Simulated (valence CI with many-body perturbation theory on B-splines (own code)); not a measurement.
Energy levels of Mc LXXV

Method: relativistic CI+MBPT: five valence electrons over a frozen Dirac-Fock core [Kr], a basis of 7 s, 7 p, 8 d, 6 f, 4 g, 1 h functions for each j, with the one-electron correlation potential Σ1 (screened to all orders), the two-electron term Σ2, the three-electron term Σ3, Breit, model QED; selected single and double excitations, second order for the rest (own B-spline code, finite nucleus).

No measured spectrum was set against this ion. As an estimate, large intervals hold to a few tenths of a per cent, small ones and those within an open d or f shell to about a per cent. The list stops below the first excitations out of the core. Only levels of the ground parity were solved; by the run's estimate the other parity begins above the list, which can be wrong where configurations are misplaced. The start configuration was taken from a lighter ion of the sequence.

Levels 1 to 10 of 10, with energies above the lowest level, (4d3/2^4 4d5/2) J=5/2. "Leading %" is the weight of the configuration and term that name the level; weights of strongly mixed levels are sums over their largest components and can fall short. In the jj column 3d3/2^4 stands for four electrons in 3d with j = 3/2. Lifetimes count E1, E2, E3, M1 and M2 decay at the calculated energies, and are blank where another channel may lead or the interval is too uncertain; long ones can be off by a factor of two.

```
No.  Configuration  Term     J  E (cm⁻¹)  Leading %  Lifetime               Leading jj      g
  1            4d5    2D   5/2         0         29              4d3/2^4 4d5/2 (100 %)  1.206
  2            4d5    6S   5/2   1364600         27   14.4 ns   4d3/2^3 4d5/2^2 (99 %)  1.303
  3            4d5    4G   7/2   1428000         28   34.0 ns  4d3/2^3 4d5/2^2 (100 %)  1.167
  4            4d5    2H  11/2   1439200         48            4d3/2^3 4d5/2^2 (100 %)  1.082
  5            4d5    4D   3/2   1440500         36   17.1 ns  4d3/2^3 4d5/2^2 (100 %)  1.091
  6            4d5    2G   9/2   1471900         39   13.0 μs  4d3/2^3 4d5/2^2 (100 %)  1.121
  7            4d5    2D   5/2   1496700         44   1.33 μs   4d3/2^3 4d5/2^2 (99 %)  1.112
  8            4d5    2F   7/2   1518400         39    858 ns  4d3/2^3 4d5/2^2 (100 %)  1.046
  9            4d5    2S   1/2   1529600         38   4.34 μs   4d3/2^3 4d5/2^2 (99 %)  1.658
 10            4d5    2D   3/2   1635100         69    353 ns   4d3/2^3 4d5/2^2 (99 %)  0.813
```

The ionisation energy to 4d4 3P_0 of the next ion comes out as 5747.3 eV. All 10 levels together are meant to be complete up to 2142000 cm⁻¹.

Time and hardware: the run behind this took 1.9 min of wall time on one thread of Arm Neoverse V2. The host was shared, so the time is rough.
